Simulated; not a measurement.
The gradient vanishes at this geometry of [CH3]−.

```xyz
4

C      0.0000     0.0000     0.0000
H      1.0881     0.0000     0.0000
H     -0.5441     0.9424     0.0000
H     -0.5441    -0.9424     0.0000
```
Charge -1, spin multiplicity 1.

Task: Minimum or saddle, according to frozen-core CCSD(T)/def2-TZVPD, restricted?

Result: First-order saddle, 837i cm⁻¹. Harmonic wavenumbers (cm⁻¹): 837i, 1360, 1360, 3053, 3189, 3189. The lowest imaginary mode moves mainly H2, H3, H4. Stepping along it and relaxing lowers the energy by 0.297 eV: the bonds are kept, in a shape that is pyramidal, angles summing to 314° (that point against this one: sorted bond angles differing by up to 15°), and the point group is then C3v (minimum).
